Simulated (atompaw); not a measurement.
## Cutoff test, Ta, PAW (atompaw)

| Item | Value |
| --- | --- |
| Element | tantalum (Ta) |
| Generator | atompaw 4.2.0.5 |
| Type | PAW |
| Functional | PBEsol |
| Relativity | scalar-relativistic |
| Frozen core | [Kr] 4d10 4f14 |
| Valence charge | 13 |
| Reference configuration | 5s2 5p6 5d3 6s0 6p0 (charge +2) |
| Partial waves | 5s (bound): rc 1.60 bohr; 6s (bound, empty): rc 1.55 bohr; 5p (bound): rc 2.20 bohr; 6p (bound, empty): rc 2.90 bohr; 5d (bound): rc 2.90 bohr; 5d channel at -1.05 Ry: rc 2.90 bohr; 5f channel at 0.45 Ry: rc 2.80 bohr |
| Local potential | vpsmatchnc scheme with l = 4 at 1 Ry, radius 2.00 bohr |
| Core correction | smooth core density matched at 2.10 bohr |
| Augmentation charge | sinc compensation charge, radius 2.35 bohr; PAW radius 2.90 bohr; waves and projectors: custom polynom gramschmidtortho |

The pseudo-atom Hamiltonian at the reference potential is diagonalised in spherical Bessel functions j_l(qr) that vanish at 20 bohr, with q² up to the cutoff. All-electron valence levels (Ry): 5s -6.5110, 6s -1.3503, 5p -4.0407, 6p -0.9116, 5d -1.3469.

Problem. How do the lowest levels (Ry) of each channel move with the cutoff, and are there ghosts?

Solution.

```json
{"cutoff (Ry)": "8", "s #1": "-6.3438", "s #2": "-1.3038", "s #3": "-0.5109", "p #1": "-3.5691", "p #2": "-0.9109", "p #3": "-0.3898", "d #1": "-1.3331", "d #2": "-0.4558", "f #1": "-0.3152", "Σ f·Δε (mRy)": "3205.1"}
{"cutoff (Ry)": "12", "s #1": "-6.4863", "s #2": "-1.3428", "s #3": "-0.5227", "p #1": "-4.0178", "p #2": "-0.9113", "p #3": "-0.3902", "d #1": "-1.3458", "d #2": "-0.4584", "f #1": "-0.3156", "Σ f·Δε (mRy)": "190.0"}
{"cutoff (Ry)": "18", "s #1": "-6.5103", "s #2": "-1.3500", "s #3": "-0.5249", "p #1": "-4.0392", "p #2": "-0.9115", "p #3": "-0.3902", "d #1": "-1.3467", "d #2": "-0.4585", "f #1": "-0.3156", "Σ f·Δε (mRy)": "11.3"}
{"cutoff (Ry)": "25", "s #1": "-6.5107", "s #2": "-1.3502", "s #3": "-0.5250", "p #1": "-4.0402", "p #2": "-0.9116", "p #3": "-0.3904", "d #1": "-1.3468", "d #2": "-0.4585", "f #1": "-0.3156", "Σ f·Δε (mRy)": "4.0"}
{"cutoff (Ry)": "35", "s #1": "-6.5110", "s #2": "-1.3503", "s #3": "-0.5250", "p #1": "-4.0406", "p #2": "-0.9116", "p #3": "-0.3905", "d #1": "-1.3469", "d #2": "-0.4585", "f #1": "-0.3156", "Σ f·Δε (mRy)": "0.6"}
{"cutoff (Ry)": "45", "s #1": "-6.5110", "s #2": "-1.3503", "s #3": "-0.5250", "p #1": "-4.0407", "p #2": "-0.9116", "p #3": "-0.3905", "d #1": "-1.3469", "d #2": "-0.4585", "f #1": "-0.3156", "Σ f·Δε (mRy)": "0.2"}
{"cutoff (Ry)": "400", "s #1": "-6.5110", "s #2": "-1.3503", "s #3": "-0.5250", "p #1": "-4.0407", "p #2": "-0.9116", "p #3": "-0.3905", "d #1": "-1.3469", "d #2": "-0.4585", "f #1": "-0.3156", "Σ f·Δε (mRy)": "0.0"}
```

Result: no extra level below or beside the all-electron valence levels (s, p, d, f tested); 10 mRy is reached at 21 Ry and 1 mRy at 35 Ry.

Run time: the atompaw run behind this took 11 s of wall time on one thread (processor not recorded).
